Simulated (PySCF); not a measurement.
# Finite-field polarisability of Cl⁻ (chlorine, charge -1)

[Ar], closed-shell 1S. All numbers are calculated (PySCF 2.14, no relativity, point nucleus, in dyall-av2z (13s9p2d, 50 functions)). Frozen: [Ne]. Energy changes in a uniform field (μhartree):

```
axis  F (au)        HF       MP2      CCSD   CCSD(T)
   x  0.0031  -102.494  -108.508  -108.859  -110.317
   x  0.0062  -410.135  -434.215  -435.628  -441.465
```

(1) Derive α along x at CCSD(T) from the two fields.

(2) And the mean polarisability at each level?

The polarisability of an anion needs two sets of diffuse s and p functions; this basis lacks them, so these values show the method and not the converged property.

A double-zeta set is small for polarisabilities.

## Answers

(1) With ΔE = −αF²/2 − γF⁴/24, α = −(16 ΔE(F) − ΔE(2F))/(6F²) = 22.96 bohr³.

(2) HF 21.33, MP2 22.58, CCSD 22.65, CCSD(T) 22.96 bohr³.
